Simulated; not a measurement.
**Nudged elastic band run: BH8PSi2**

Input file:

```yaml
crystal:
  periodic: [false, false, false]
  atoms:
    - { symbol: Si, position_ang: [-1.318881, 1.016325, -0.635493] }
    - { symbol: B, position_ang: [-0.425796, -0.223335, 0.672709] }
    - { symbol: Si, position_ang: [1.514456, -0.045807, 0.939089] }
    - { symbol: P, position_ang: [0.924005, -1.902057, -0.248595] }
    - { symbol: H, position_ang: [-2.559891, 0.456889, -1.262517] }
    - { symbol: H, position_ang: [-1.695056, 2.290979, 0.055034] }
    - { symbol: H, position_ang: [-0.381875, 1.363581, -1.755337] }
    - { symbol: H, position_ang: [-1.002166, -0.728697, 1.609835] }
    - { symbol: H, position_ang: [2.347524, 0.853334, 0.095973] }
    - { symbol: H, position_ang: [2.191563, -0.444616, 2.201456] }
    - { symbol: H, position_ang: [1.03285, -1.229068, -1.506531] }
    - { symbol: H, position_ang: [-0.549733, -1.462727, -0.131423] }
basis:
  gaussian: { orbitals: def2-SVP }
hamiltonian:
  xc: r2scan
  dispersion: d4
neb:
  order_check: false
  images: 7
  f_tol: 0.05
  max_iterations: 60
  final_atoms:
    - { symbol: Si, position_ang: [-1.41509457, 1.24761785, -0.58597758] }
    - { symbol: B, position_ang: [-0.45308932, 0.5280901, 1.01700874] }
    - { symbol: Si, position_ang: [1.2015827, -0.38549652, 0.8908024] }
    - { symbol: P, position_ang: [2.2079427, -1.22365895, -0.93390639] }
    - { symbol: H, position_ang: [-2.89640654, 1.02490881, -0.52511729] }
    - { symbol: H, position_ang: [-1.19733871, 2.7253362, -0.70617524] }
    - { symbol: H, position_ang: [-0.94316059, 0.63302357, -1.87271251] }
    - { symbol: H, position_ang: [-0.75616552, 0.8356889, 2.14675777] }
    - { symbol: H, position_ang: [-0.48975505, -0.82397688, 0.98516537] }
    - { symbol: H, position_ang: [1.83503699, -1.04872744, 2.07424909] }
    - { symbol: H, position_ang: [1.10200722, -0.98253496, -1.80158449] }
    - { symbol: H, position_ang: [1.88144068, -2.58546967, -0.65430987] }
  initial_path:
    images:
      - { positions_ang: [[-1.318881, 1.016325, -0.635493], [-0.425796, -0.223335, 0.672709], [1.514456, -0.045807, 0.939089], [0.924005, -1.902057, -0.248595], [-2.559891, 0.456889, -1.262517], [-1.695056, 2.290979, 0.055034], [-0.381875, 1.363581, -1.755337], [-1.002166, -0.728697, 1.609835], [2.347524, 0.853334, 0.095973], [2.191563, -0.444616, 2.201456], [1.03285, -1.229068, -1.506531], [-0.549733, -1.462727, -0.131423]] }
      - { positions_ang: [[-1.27781489, 1.05354941, -0.61521036], [-0.41594947, -0.08439068, 0.74382944], [1.48471348, -0.1213029, 0.90889012], [1.09395648, -1.907861, -0.36315052], [-2.52137253, 0.45865334, -1.19209993], [-1.66296089, 2.36902081, -0.00830667], [-0.34283784, 1.33399778, -1.73750568], [-0.98743, -0.48467504, 1.69840386], [1.94956235, 0.83809759, 0.11980546], [2.09951132, -0.56156596, 2.19010529], [0.9865249, -1.20672602, -1.55410845], [-0.32890291, -1.74199633, -0.15645255]] }
      - { positions_ang: [[-1.23674879, 1.09077383, -0.59492772], [-0.40610293, 0.05455364, 0.81494989], [1.45497096, -0.1967988, 0.87869123], [1.26390795, -1.91366499, -0.47770604], [-2.48285407, 0.46041768, -1.12168286], [-1.63086579, 2.44706262, -0.07164734], [-0.30380067, 1.30441455, -1.71967436], [-0.97269399, -0.24065309, 1.78697271], [1.55160071, 0.82286117, 0.14363792], [2.00745963, -0.67851593, 2.17875457], [0.9401998, -1.18438404, -1.60168589], [-0.10807282, -2.02126565, -0.1814821]] }
      - { positions_ang: [[-1.19568268, 1.12799824, -0.57464509], [-0.3962564, 0.19349796, 0.88607033], [1.42522844, -0.2722947, 0.84849235], [1.43385943, -1.91946899, -0.59226156], [-2.4443356, 0.46218202, -1.05126579], [-1.59877068, 2.52510443, -0.13498801], [-0.26476351, 1.27483133, -1.70184305], [-0.95795799, 0.00336887, 1.87554157], [1.15363906, 0.80762476, 0.16747038], [1.91540795, -0.79546589, 2.16740386], [0.8938747, -1.16204205, -1.64926334], [0.11275727, -2.30053498, -0.20651165]] }
      - { positions_ang: [[-1.15461657, 1.16522266, -0.55436245], [-0.38640987, 0.33244228, 0.95719078], [1.39548592, -0.3477906, 0.81829346], [1.60381091, -1.92527298, -0.70681708], [-2.40581713, 0.46394637, -0.98084872], [-1.56667558, 2.60314624, -0.19832869], [-0.22572634, 1.2452481, -1.68401173], [-0.94322199, 0.24739083, 1.96411042], [0.75567742, 0.79238835, 0.19130284], [1.82335627, -0.91241586, 2.15605315], [0.84754961, -1.13970007, -1.69684078], [0.33358736, -2.57980431, -0.23154119]] }
      - { positions_ang: [[-1.21973607, 1.18582146, -0.56226623], [-0.40307973, 0.38135424, 0.97214527], [1.34701012, -0.35721708, 0.83642069], [1.75484386, -1.74986948, -0.76358941], [-2.52846448, 0.60418698, -0.86691587], [-1.47434136, 2.63369373, -0.32529032], [-0.4050849, 1.09219197, -1.73118692], [-0.89645787, 0.39446534, 2.00977226], [0.4443193, 0.38829704, 0.38976847], [1.82627645, -0.94649375, 2.13560213], [0.91116401, -1.10040879, -1.72302671], [0.72055069, -2.58122065, -0.33723336]] }
      - { positions_ang: [[-1.28485557, 1.20642026, -0.57017002], [-0.41974959, 0.43026619, 0.98709976], [1.29853431, -0.36664356, 0.85454793], [1.9058768, -1.57446597, -0.82036173], [-2.65111183, 0.74442759, -0.75298301], [-1.38200714, 2.66424122, -0.45225196], [-0.58444347, 0.93913584, -1.77836212], [-0.84969375, 0.54153986, 2.0554341], [0.13296119, -0.01579426, 0.58823411], [1.82919663, -0.98057165, 2.11515112], [0.97477841, -1.06111752, -1.74921264], [1.10751402, -2.58263699, -0.44292553]] }
      - { positions_ang: [[-1.34997507, 1.22701905, -0.5780738], [-0.43641946, 0.47917814, 1.00205425], [1.25005851, -0.37607004, 0.87267516], [2.05690975, -1.39906246, -0.87713406], [-2.77375919, 0.8846682, -0.63905015], [-1.28967292, 2.69478871, -0.5792136], [-0.76380203, 0.78607971, -1.82553732], [-0.80292963, 0.68861438, 2.10109593], [-0.17839693, -0.41988557, 0.78669974], [1.83211681, -1.01464954, 2.0947001], [1.03839282, -1.02182624, -1.77539856], [1.49447735, -2.58405333, -0.5486177]] }
      - { positions_ang: [[-1.41509457, 1.24761785, -0.58597758], [-0.45308932, 0.5280901, 1.01700874], [1.2015827, -0.38549652, 0.8908024], [2.2079427, -1.22365895, -0.93390639], [-2.89640654, 1.02490881, -0.52511729], [-1.19733871, 2.7253362, -0.70617524], [-0.94316059, 0.63302357, -1.87271251], [-0.75616552, 0.8356889, 2.14675777], [-0.48975505, -0.82397688, 0.98516537], [1.83503699, -1.04872744, 2.07424909], [1.10200722, -0.98253496, -1.80158449], [1.88144068, -2.58546967, -0.65430987]] }
```

Command:

```bash
$ dft run input.yaml --threads 2 --pin off --max-ram 3072MiB --backend cpu --events-out ev --progress --plain --runs-dir out
```

Output, in part (warnings, iteration lines):

```
NEB end point (image 0): max|allowed force component| = 1.703e-2 eV/Å (the criterion of neb.relax_end_points is 1.000e-2)
NEB end point (image 8): max|allowed force component| = 7.493e-3 eV/Å (the criterion of neb.relax_end_points is 1.000e-2)
NEB iter   1: max|band force component| = 1.621e1 eV/Å  barrier→ = 7.2817 eV  barrier← = 7.1236 eV  Δτ_max = 0.2000 Å  (246 SCF iters)
NEB iter   2: max|band force component| = 5.840e0 eV/Å  barrier→ = 3.4810 eV  barrier← = 3.3229 eV  Δτ_max = 0.1963 Å  (224 SCF iters)
NEB iter   3: max|band force component| = 3.063e0 eV/Å  barrier→ = 2.0495 eV  barrier← = 1.8914 eV  Δτ_max = 0.2000 Å  (223 SCF iters)
NEB iter   4: max|band force component| = 1.592e0 eV/Å  barrier→ = 1.7035 eV  barrier← = 1.5454 eV  Δτ_max = 0.2000 Å  (206 SCF iters)
NEB iter   5: max|band force component| = 7.306e-1 eV/Å  barrier→ = 1.2248 eV  barrier← = 1.0667 eV  Δτ_max = 0.2000 Å  (203 SCF iters)
NEB iter   6: max|band force component| = 6.800e-1 eV/Å  barrier→ = 1.1762 eV  barrier← = 1.0181 eV  Δτ_max = 0.1988 Å  (199 SCF iters)
NEB iter   7: max|band force component| = 7.220e-1 eV/Å  barrier→ = 1.0807 eV  barrier← = 0.9226 eV  Δτ_max = 0.1008 Å  (196 SCF iters)
NEB iter   8: max|band force component| = 1.034e0 eV/Å  barrier→ = 0.9767 eV  barrier← = 0.8186 eV  CI = image 6  Δτ_max = 0.1002 Å  (199 SCF iters)
NEB iter   9: max|band force component| = 1.142e0 eV/Å  barrier→ = 1.0372 eV  barrier← = 0.8791 eV  CI = image 6  Δτ_max = 0.2000 Å  (198 SCF iters)
NEB iter  10: max|band force component| = 1.217e0 eV/Å  barrier→ = 1.2497 eV  barrier← = 1.0915 eV  CI = image 6  Δτ_max = 0.2000 Å  (199 SCF iters)
NEB iter  11: max|band force component| = 1.069e0 eV/Å  barrier→ = 1.2925 eV  barrier← = 1.1344 eV  CI = image 6  Δτ_max = 0.2000 Å  (198 SCF iters)
NEB iter  12: max|band force component| = 1.027e0 eV/Å  barrier→ = 1.4652 eV  barrier← = 1.3071 eV  CI = image 6  Δτ_max = 0.1971 Å  (195 SCF iters)
NEB iter  13: max|band force component| = 9.069e-1 eV/Å  barrier→ = 1.6828 eV  barrier← = 1.5247 eV  CI = image 6  Δτ_max = 0.1986 Å  (197 SCF iters)
NEB iter  14: max|band force component| = 6.162e-1 eV/Å  barrier→ = 1.9050 eV  barrier← = 1.7469 eV  CI = image 6  Δτ_max = 0.1989 Å  (195 SCF iters)
NEB iter  15: max|band force component| = 5.206e-1 eV/Å  barrier→ = 1.8645 eV  barrier← = 1.7064 eV  CI = image 6  Δτ_max = 0.1999 Å  (202 SCF iters)
NEB iter  16: max|band force component| = 3.872e-1 eV/Å  barrier→ = 1.8206 eV  barrier← = 1.6625 eV  CI = image 6  Δτ_max = 0.1998 Å  (199 SCF iters)
NEB iter  17: max|band force component| = 3.361e-1 eV/Å  barrier→ = 1.7803 eV  barrier← = 1.6222 eV  CI = image 6  Δτ_max = 0.1977 Å  (198 SCF iters)
NEB iter  18: max|band force component| = 2.570e-1 eV/Å  barrier→ = 1.7660 eV  barrier← = 1.6079 eV  CI = image 6  Δτ_max = 0.1573 Å  (198 SCF iters)
NEB iter  19: max|band force component| = 2.304e-1 eV/Å  barrier→ = 1.7622 eV  barrier← = 1.6041 eV  CI = image 6  Δτ_max = 0.1001 Å  (198 SCF iters)
NEB iter  20: max|band force component| = 1.997e-1 eV/Å  barrier→ = 1.7606 eV  barrier← = 1.6025 eV  CI = image 6  Δτ_max = 0.0849 Å  (202 SCF iters)
NEB iter  21: max|band force component| = 1.069e-1 eV/Å  barrier→ = 1.7601 eV  barrier← = 1.6020 eV  CI = image 6  Δτ_max = 0.2000 Å  (202 SCF iters)
NEB iter  22: max|band force component| = 1.729e-1 eV/Å  barrier→ = 1.7600 eV  barrier← = 1.6018 eV  CI = image 6  Δτ_max = 0.1005 Å  (194 SCF iters)
NEB iter  23: max|band force component| = 1.401e-1 eV/Å  barrier→ = 1.7598 eV  barrier← = 1.6017 eV  CI = image 6  Δτ_max = 0.1003 Å  (187 SCF iters)
NEB iter  24: max|band force component| = 1.589e-1 eV/Å  barrier→ = 1.7596 eV  barrier← = 1.6015 eV  CI = image 6  Δτ_max = 0.0497 Å  (196 SCF iters)
NEB iter  25: max|band force component| = 8.040e-2 eV/Å  barrier→ = 1.7595 eV  barrier← = 1.6014 eV  CI = image 6  Δτ_max = 0.0998 Å  (189 SCF iters)
NEB iter  26: max|band force component| = 7.685e-2 eV/Å  barrier→ = 1.7594 eV  barrier← = 1.6013 eV  CI = image 6  Δτ_max = 0.1003 Å  (186 SCF iters)
NEB iter  27: max|band force component| = 1.150e-1 eV/Å  barrier→ = 1.7594 eV  barrier← = 1.6013 eV  CI = image 6  Δτ_max = 0.0501 Å  (183 SCF iters)
NEB iter  28: max|band force component| = 1.036e-1 eV/Å  barrier→ = 1.7594 eV  barrier← = 1.6013 eV  CI = image 6  Δτ_max = 0.0501 Å  (185 SCF iters)
NEB iter  29: max|band force component| = 8.606e-2 eV/Å  barrier→ = 1.7594 eV  barrier← = 1.6012 eV  CI = image 6  Δτ_max = 0.0501 Å  (189 SCF iters)
NEB iter  30: max|band force component| = 9.836e-2 eV/Å  barrier→ = 1.7593 eV  barrier← = 1.6012 eV  CI = image 6  Δτ_max = 0.0250 Å  (187 SCF iters)
NEB iter  31: max|band force component| = 7.553e-2 eV/Å  barrier→ = 1.7593 eV  barrier← = 1.6012 eV  CI = image 6  Δτ_max = 0.0250 Å  (190 SCF iters)
NEB iter  32: max|band force component| = 5.641e-2 eV/Å  barrier→ = 1.7593 eV  barrier← = 1.6012 eV  CI = image 6  Δτ_max = 0.0501 Å  (189 SCF iters)
NEB iter  33: max|band force component| = 6.484e-2 eV/Å  barrier→ = 1.7593 eV  barrier← = 1.6012 eV  CI = image 6  Δτ_max = 0.0501 Å  (185 SCF iters)
NEB iter  34: max|band force component| = 6.597e-2 eV/Å  barrier→ = 1.7593 eV  barrier← = 1.6012 eV  CI = image 6  Δτ_max = 0.0501 Å  (182 SCF iters)
NEB iter  35: max|band force component| = 6.989e-2 eV/Å  barrier→ = 1.7593 eV  barrier← = 1.6012 eV  CI = image 6  Δτ_max = 0.0251 Å  (182 SCF iters)
NEB iter  36: max|band force component| = 6.788e-2 eV/Å  barrier→ = 1.7593 eV  barrier← = 1.6012 eV  CI = image 6  Δτ_max = 0.0250 Å  (179 SCF iters)
NEB iter  37: max|band force component| = 6.148e-2 eV/Å  barrier→ = 1.7593 eV  barrier← = 1.6012 eV  CI = image 6  Δτ_max = 0.0250 Å  (180 SCF iters)
NEB iter  38: max|band force component| = 6.433e-2 eV/Å  barrier→ = 1.7593 eV  barrier← = 1.6012 eV  CI = image 6  Δτ_max = 0.0251 Å  (186 SCF iters)
NEB iter  39: max|band force component| = 6.933e-2 eV/Å  barrier→ = 1.7593 eV  barrier← = 1.6012 eV  CI = image 6  Δτ_max = 0.0251 Å  (181 SCF iters)
NEB iter  40: max|band force component| = 8.120e-2 eV/Å  barrier→ = 1.7593 eV  barrier← = 1.6012 eV  CI = image 6  Δτ_max = 0.0250 Å  (179 SCF iters)
NEB iter  41: max|band force component| = 8.210e-2 eV/Å  barrier→ = 1.7593 eV  barrier← = 1.6012 eV  CI = image 6  Δτ_max = 0.0251 Å  (176 SCF iters)
NEB iter  42: max|band force component| = 9.644e-2 eV/Å  barrier→ = 1.7593 eV  barrier← = 1.6012 eV  CI = image 6  Δτ_max = 0.0250 Å  (176 SCF iters)
NEB iter  43: max|band force component| = 9.986e-2 eV/Å  barrier→ = 1.7593 eV  barrier← = 1.6012 eV  CI = image 6  Δτ_max = 0.0501 Å  (185 SCF iters)
NEB iter  44: max|band force component| = 1.109e-1 eV/Å  barrier→ = 1.7593 eV  barrier← = 1.6012 eV  CI = image 6  Δτ_max = 0.0501 Å  (182 SCF iters)
NEB iter  45: max|band force component| = 1.171e-1 eV/Å  barrier→ = 1.7593 eV  barrier← = 1.6012 eV  CI = image 6  Δτ_max = 0.0502 Å  (181 SCF iters)
NEB iter  46: max|band force component| = 1.493e-1 eV/Å  barrier→ = 1.7593 eV  barrier← = 1.6012 eV  CI = image 6  Δτ_max = 0.0502 Å  (182 SCF iters)
NEB iter  47: max|band force component| = 1.535e-1 eV/Å  barrier→ = 1.7593 eV  barrier← = 1.6012 eV  CI = image 6  Δτ_max = 0.0500 Å  (181 SCF iters)
NEB iter  48: max|band force component| = 1.418e-1 eV/Å  barrier→ = 1.7593 eV  barrier← = 1.6012 eV  CI = image 6  Δτ_max = 0.0500 Å  (180 SCF iters)
NEB iter  49: max|band force component| = 1.812e-1 eV/Å  barrier→ = 1.7593 eV  barrier← = 1.6012 eV  CI = image 6  Δτ_max = 0.0500 Å  (180 SCF iters)
NEB iter  50: max|band force component| = 1.654e-1 eV/Å  barrier→ = 1.7593 eV  barrier← = 1.6012 eV  CI = image 6  Δτ_max = 0.0500 Å  (179 SCF iters)
NEB iter  51: max|band force component| = 2.530e-1 eV/Å  barrier→ = 1.7593 eV  barrier← = 1.6012 eV  CI = image 6  Δτ_max = 0.0500 Å  (180 SCF iters)
NEB iter  52: max|band force component| = 2.696e-1 eV/Å  barrier→ = 1.7593 eV  barrier← = 1.6012 eV  CI = image 6  Δτ_max = 0.1000 Å  (179 SCF iters)
NEB iter  53: max|band force component| = 3.873e-1 eV/Å  barrier→ = 1.7593 eV  barrier← = 1.6012 eV  CI = image 6  Δτ_max = 0.2000 Å  (179 SCF iters)
NEB iter  54: max|band force component| = 9.057e-1 eV/Å  barrier→ = 1.7593 eV  barrier← = 1.6012 eV  CI = image 6  Δτ_max = 0.2000 Å  (175 SCF iters)
NEB iter  55: max|band force component| = 1.659e0 eV/Å  barrier→ = 1.7593 eV  barrier← = 1.6012 eV  CI = image 6  Δτ_max = 0.1940 Å  (176 SCF iters)
NEB iter  56: max|band force component| = 1.965e0 eV/Å  barrier→ = 1.7593 eV  barrier← = 1.6012 eV  CI = image 6  Δτ_max = 0.1983 Å  (178 SCF iters)
NEB iter  57: max|band force component| = 2.092e0 eV/Å  barrier→ = 1.7593 eV  barrier← = 1.6012 eV  CI = image 6  Δτ_max = 0.1999 Å  (178 SCF iters)
NEB iter  58: max|band force component| = 2.022e0 eV/Å  barrier→ = 1.7593 eV  barrier← = 1.6012 eV  CI = image 6  Δτ_max = 0.1974 Å  (177 SCF iters)
NEB iter  59: max|band force component| = 6.301e0 eV/Å  barrier→ = 1.9712 eV  barrier← = 1.8131 eV  CI = image 3  Δτ_max = 0.2000 Å  (177 SCF iters)
NEB iter  60: max|band force component| = 2.147e0 eV/Å  barrier→ = 2.0652 eV  barrier← = 1.9071 eV  CI = image 6  Δτ_max = 0.2000 Å  (199 SCF iters)
Error: NEB band did not converge after 60 iterations: max|band force component| = 2.15e0 eV/Å (threshold 5.0e-2); raise `neb.max_iterations` in a new run, which can start from the last band evaluated (`neb.initial_path`, with `crystal.atoms` and `neb.final_atoms` set to its first and last images), …
```

The run ended unconverged. The band didn't meet its force threshold, so its energies are provisional: the largest band force was still 2.15 eV/Å, and over the last iterations the top moved between 1.76 and 2.07 eV. Neighbouring images lie up to 4.7 Å apart, so the band is torn or far too coarse.

Final band:

```
image  path coordinate (Å)  energy (eV)
    0                 0.00         0.00
    1                 3.89         0.00
    2                 7.78         0.33
    3                11.67         1.46
    4                16.37         0.34
    5                21.07         0.27
    6                25.75         2.07
    7                27.55         0.34
    8                29.35         0.16
```

Time of the run: 15 min on 2 threads of Intel(R) Xeon(R) Platinum 8488C (Sapphire Rapids), on a shared host, peak memory 0.2 GiB.
